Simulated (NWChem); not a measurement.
|  | SMILES | formula | geometry optimised at |
|---|---|---|---|
| A | ClC(C)C | C3H7Cl | PBE0/def2-SVP |
| B | FCBr | CH2BrF | PBE0/def2-SVP |
| C | FC=C(Cl)Cl | C2HCl2F | PBE0/def2-SVP |
| D | C#CCC | C4H6 | PBE0/def2-SVP |

Q: Rank by dipole moment, lowest first, as NWChem gives it at B3LYP/6-31G*.

A: D (0.67 D), C (1.28 D), B (1.83 D), A (2.24 D)
